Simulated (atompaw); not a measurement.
**PBE PAW (atompaw) dataset for iodine (I), scalar-relativistic all-electron reference.**

atompaw 4.2.0.5 was run on this input:

```
I 53
GGA-PBE scalarrelativistic loggrid 1500 logderivrange -4 5 226
5 5 4 0 0 0
5 1 4
0 0 0
c
c
c
c
v
c
c
c
v
c
c
1
1.85 1.55 1.35 1.10
y
3.2
n
y
1.3
n
custom rrkj vanderbiltortho besselshape
2 0 troulliermartins
1.60
1.85
1.85
1.85
PWSCFOUT
UPFDX 0.0125d0 UPFXMIN -7.d0 UPFZMESH 53.d0
END
```

Command:

```bash
atompaw < I.input > I.log
```

Output (summary file):

```
[... start of the log left out ...]
   5  1      4.0000000E+00 -1.1281451E+00

 Total energy
   Total                    :   -14231.97572514392778
   Valence                  :     -377.99891556191693

 PAW parameters:
       lmax =            1
         rc =    1.8541551886067384
        irc =         1069
   rc_shape =    1.5569440132016616
    rc_vloc =    1.3538592840209394
    rc_core =    1.1074297616705544
   Vloc: Norm-conserving Troullier-Martins with l= 2;e=   0.0000E+00
   Projector type: RRKJ pseudization + Vanderbilt ortho.
   Bessel compensation charge shape zeroed at   1.5569E+00

 Number of basis functions     4
 No.   n  nodes  l      Energy         Cp coeff         Occ
  1    5    4    0   -0.1929363E+01 -0.1167831E+01  0.2000000E+01
  2  999    5    0    0.3200000E+01 -0.9604734E-02  0.0000000E+00
  3    5    3    1   -0.1128145E+01 -0.8724631E+02  0.4000000E+01
  4  999    4    1    0.1300000E+01 -0.1080625E+02  0.0000000E+00

 Eigenvalues of overlap operator (in the basis of projectors):
    1       -1.84557520E-02
    2        6.46651060E-01
    3        5.07103352E+02
    4        1.35836404E+06

The overlap operator has at least one negative eigenvalue!
It might be not positive definite...
Program is stopping.
This probably means that your projectors are too similar
or that your PAW basis is incomplete.
Advice: try to change your input parameters (f.i. : reference energies).
```

The run stopped because the overlap operator built from these waves and projectors is not positive definite.

The run took about 1.3 s on one core of a shared server CPU.
